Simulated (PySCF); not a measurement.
Spectra and structures to be paired. Computed, not measured: TDDFT CAM-B3LYP/def2-SVPD, vertical, gas phase, core orbitals frozen in the response in PySCF 2.14.0, density-fitted response routines. Geometries: GFN2-xTB; one conformer of each isolated species. Triplets are in the Tamm–Dancoff approximation.

A. `CN[Si@@H](C#N)[SiH2]N`
B. `N#CC[Si@H](N)N[SiH3]`
C. `Fc1cpc([SiH3])o1`
D. `N#C[SiH2]C[SiH](N)N`
E. `N#CCP1C=CCC1`

Lowest singlet levels (six at most, fewer where fewer were computed) with oscillator strengths:

1. 248 nm (f 0.179); 217 nm (f 0.009); 211 nm (f 0.001); 205 nm (f 0.020); 195 nm (f 0.004); 187 nm (f 0.007); T1 2.96 eV
2. 194 nm (f 0.007); 180 nm (f 0.027); 177 nm (f 0.012); 167 nm (f 0.013); 164 nm (f 0.005); 163 nm (f 0.018); T1 6.08 eV
3. 223 nm (f 0.101); 195 nm (f 0.051); 193 nm (f 0.054); 180 nm (f 0.091); 178 nm (f 0.034); 172 nm (f 0.026); T1 4.10 eV
4. 223 nm (f 0.006); 212 nm (f 0.010); 202 nm (f 0.001); 192 nm (f 0.013); 182 nm (f 0.003); 179 nm (f 0.007); T1 5.23 eV
5. 185 nm (f 0.032); 183 nm (f 0.041); 179 nm (f 0.003); 176 nm (f 0.009); 170 nm (f 0.019); 168 nm (f 0.003); T1 5.99 eV

Question: Which spectrum belongs to which structure?

Answer: 1 = C, 2 = B, 3 = E, 4 = A, 5 = D.
- A: S1 at 5.56 eV, HOMO→LUMO (71%), HOMO→LUMO+1 (24%); Löwdin shares by element: HOMO nitrogen 53% or more, carbon 11% or more, silicon 7% or more, hydrogen 5% or more (atoms not listed hold the other 23%); LUMO silicon 43%, carbon 16% or more, nitrogen 15% or more (atoms not listed hold the other 26%); HOMO -8.65 and LUMO 0.17 eV.
- B: S1 at 6.39 eV, HOMO→LUMO (76%), HOMO→LUMO+1 (9%); Löwdin shares by element: HOMO nitrogen 45% or more, silicon 18%, carbon 7% or more (atoms not listed hold the other 30%); LUMO silicon 44%, hydrogen 11% or more, nitrogen 8% or more (atoms not listed hold the other 38%); HOMO -9.00 and LUMO 0.70 eV.
- C: S1 at 5.00 eV, HOMO→LUMO (95%); Löwdin shares by element: HOMO carbon 55%, phosphorus 23% (atoms not listed hold the other 22%); LUMO phosphorus 37%, carbon 35% or more, oxygen 12% (atoms not listed hold the other 16%); HOMO -8.20 and LUMO -0.40 eV.
- D: S1 at 6.72 eV, HOMO-1→LUMO (38%), HOMO-1→LUMO+2 (19%), HOMO-1→LUMO+3 (14%); Löwdin shares by element: HOMO nitrogen 53% or more, carbon 12% or more, silicon 12% or more, hydrogen 5% or more (atoms not listed hold the other 18%); LUMO silicon 33%, carbon 12% or more, nitrogen 12% or more (atoms not listed hold the other 43%); HOMO -8.85 and LUMO 0.59 eV.
- E: S1 at 5.55 eV, HOMO→LUMO (92%); Löwdin shares by element: HOMO phosphorus 43%, carbon 35% or more (atoms not listed hold the other 22%); LUMO carbon 54% or more, phosphorus 15% (atoms not listed hold the other 31%); HOMO -8.11 and LUMO 0.59 eV.
A and E have S1 within 0.01 eV of each other; their strongest listed levels stand at 6.45 eV (f 0.013) and 5.55 eV (f 0.101).

Timing: 5 timed runs behind this (TDDFT CAM-B3LYP/def2-SVPD; inputs of 11 to 16 atoms) took 33 s to 1.9 min of wall time each (median 60 s), on one thread of Arm Neoverse N1 or Intel Xeon Platinum 8488C (where recorded). Some hosts were shared, so the times are rough.
